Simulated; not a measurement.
Geometry optimisation, RKS B3LYP-D4/STO-3G.

The input (input.yaml):

```yaml
crystal:
  periodic: [false, false, false]
  atoms:
    - { symbol: Al, position_ang: [-0.531759, -0.391308, -0.48849] }
    - { symbol: O, position_ang: [0.95004, 0.535847, -0.046847] }
    - { symbol: C, position_ang: [0.832428, 1.935046, -0.457572] }
    - { symbol: C, position_ang: [-0.541268, -2.28113, -0.269763] }
    - { symbol: F, position_ang: [-1.771542, 0.504045, -1.051149] }
    - { symbol: H, position_ang: [0.536942, 0.505575, 2.173602] }
    - { symbol: F, position_ang: [-0.318476, 0.235721, 2.506434] }
    - { symbol: H, position_ang: [-0.204322, 2.343267, -0.439823] }
    - { symbol: H, position_ang: [1.445212, 2.568612, 0.219681] }
    - { symbol: H, position_ang: [1.222374, 2.103815, -1.488576] }
    - { symbol: H, position_ang: [-0.481554, -2.564088, 0.789624] }
    - { symbol: H, position_ang: [-1.451198, -2.741744, -0.675437] }
    - { symbol: H, position_ang: [0.313023, -2.753858, -0.771884] }
basis:
  gaussian: { orbitals: STO-3G }
hamiltonian:
  xc: b3lyp
  dispersion: d4
relax:
  f_tol: 0.03
  max_steps: 50
```

Command:

```bash
$ dft run input.yaml --threads 1 --pin off --max-ram 2048MiB --backend cpu --events-out ev --progress --plain --runs-dir out
```

Task: Where does it end, and by what steps?

Result: The run converged. Limits of this set-up: minimal basis. After 10 steps the energy has fallen by 2.587 eV; H6 moved furthest, 0.86 Å. Parted: H6–F7 (0.96 → 1.22 Å). Joined: Al1–F7 (3.07 → 1.76 Å).

| step | energy less start (eV) | largest force component (eV/Å) | accepted |
| --- | --- | --- | --- |
| 0 | 0.0000 | 2.123 | yes |
| 1 | -0.3753 | 0.912 | yes |
| 2 | -0.8336 | 1.409 | yes |
| 3 | -1.5531 | 1.373 | yes |
| 4 | -1.9753 | 1.491 | yes |
| 5 | -2.3860 | 1.287 | yes |
| 6 | -2.4484 | 1.853 | yes |
| 7 | -2.5290 | 1.394 | yes |
| 8 | -2.5832 | 0.146 | yes |
| 9 | -2.5859 | 0.085 | yes |
| 10 | -2.5871 | 0.024 | yes |

```xyz
13
Properties=species:S:1:pos:R:3
Al -0.697 -0.374 0.121
O 0.907 0.569 0.228
C 0.884 1.910 -0.373
C -0.500 -2.249 -0.159
F -1.777 0.573 -0.658
H 0.448 0.617 1.323
F -0.563 0.140 1.799
H -0.145 2.330 -0.428
H 1.525 2.601 0.210
H 1.285 1.852 -1.405
H -0.400 -2.800 0.785
H -1.358 -2.683 -0.689
H 0.391 -2.485 -0.755
```

Run time: 41 s on 1 thread of Arm Neoverse V1, with other jobs on the host, peak memory 0.15 GiB.
